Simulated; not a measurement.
C$_{2}$H$_{8}$AlClSi (`[AlH2][CH2][SiH2]CCl`), relaxed with RKS PBE-D4/def2-SVP from a rough embedded geometry. The force threshold is 0.03 eV/Å; the program also tests the step.

Charge 0, multiplicity 1.

Start:

```xyz
13

Al    1.307   -0.268    2.163
C     0.962    0.289    0.308
Si   -0.753   -0.218   -0.142
C    -1.251    0.305   -1.840
Cl   -0.125   -0.496   -3.037
H     0.489    0.239    3.394
H     2.549   -1.310    2.456
H     1.026    1.361    0.251
H     1.673   -0.178   -0.346
H    -0.916   -1.667   -0.021
H    -1.716    0.428    0.827
H    -1.056    1.436   -1.918
H    -2.187    0.080   -2.096
```

Problem. How much energy does the relaxation release, and in how many steps? (Estimate.)

Solution. The calculation gave: 10.89 kcal/mol, in 15 steps, 2 of them rejected.

Problem. Which bonds change most? (Best estimate.)

Solution. The calculation gave: C4–H13 from 0.997 to 1.109 Å; Si3–C4 from 1.846 to 1.909 Å; Al1–H7 from 1.648 to 1.601 Å; Si3–H10 from 1.463 to 1.507 Å.

Problem. Give the relaxed structure. (Estimate.)

Solution. The calculation gave: 
```xyz
13

Al    1.451   -0.315    2.194
C     0.858    0.381    0.458
Si   -0.841   -0.204   -0.099
C    -1.169    0.271   -1.919
Cl    0.137   -0.418   -2.967
H     1.170    0.520    3.533
H     2.193   -1.732    2.267
H     0.844    1.493    0.468
H     1.562    0.045   -0.337
H    -0.966   -1.702    0.008
H    -1.931    0.418    0.740
H    -1.169    1.370   -2.063
H    -2.138   -0.126   -2.283
```
